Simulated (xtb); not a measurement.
GeI₃, charge +1, singlet, at a GFN2-xTB geometry (a state made from the parent by changing its charge).

Input for xtb:
```
$ xtb mol.xyz --gfn 1 --chrg 1 --gbsa toluene --json

# file mol.xyz
4

I      2.30364663    -0.96409997     0.05148080
Ge     0.00000000     0.00000000     0.00000000
I     -1.98717143    -1.51324802    -0.01252948
I     -0.31647520     2.47734799    -0.03895132
```

Question: Estimate the total energy that GFN1-xTB with GBSA(toluene) in xtb returns for this input.

Answer: -13.3393 Eh

Question: What is the computed partial charges in atom order (GFN1-xTB with GBSA(toluene))?

Answer: I1 0.15, Ge2 0.56, I3 0.15, I4 0.15
